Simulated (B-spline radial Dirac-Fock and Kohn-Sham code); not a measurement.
**Th⁷⁹⁺: scattering cross sections and density moments**

System: thorium as Th⁷⁹⁺, configuration [Ne] 3s1.

Method: configuration-average Dirac-Fock orbitals. Computed with a radial atomic solver.

* Sum of ⟨r⟩: 0.6027 bohr
* Sum of ⟨r²⟩: 0.05209 bohr²
* Sum of ⟨1/r⟩: 458.00 per bohr
* Langevin diamagnetic susceptibility: -0.0413 × 10⁻⁶ cm³/mol
* Lamb shielding (α²/3)Σ⟨1/r⟩: 8130 ppm

Coherent scattering is the Thomson cross section weighted by f₀², without anomalous dispersion; incoherent scattering is Klein-Nishina weighted by S. The Lamb formula is the non-relativistic shielding expression. Electron correlation is left out. A dash stands where the photon energy is too low for the impulse approximation behind that column.

```tsv
hν (keV)	coherent (b)	incoherent (b)	incoherent per electron (b)
1	80.48	–	–
2	80.42	–	–
5	80.04	–	–
8.0478	79.33	–	–
17.4793	75.33	–	–
20	73.88	–	–
30	67.20	–	–
50	52.80	1.302	0.118
```
